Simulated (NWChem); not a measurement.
|  | SMILES | formula | geometry optimised at |
|---|---|---|---|
| A | C1N=CB(N)N=1 | C2H4BN3 | B3LYP/6-31G* (spherical d) |
| B | [Si@H](F)(O)[SiH3] | Si2H5OF | PBE0/def2-SVP |
| C | CC#CB(O)F | C3H4BFO | PBE0/def2-SVP |
| D | FB1COC=N1 | C2H3BFNO | PBE0/def2-SVP |

### Question
Rank by dipole moment, lowest first, as NWChem gives it at LRC-wPBEh/6-31G*. Flexible species stand in one conformer each, which need not be the lowest.

### Answer
C (0.62 D), B (1.59 D), D (2.35 D), A (3.54 D)
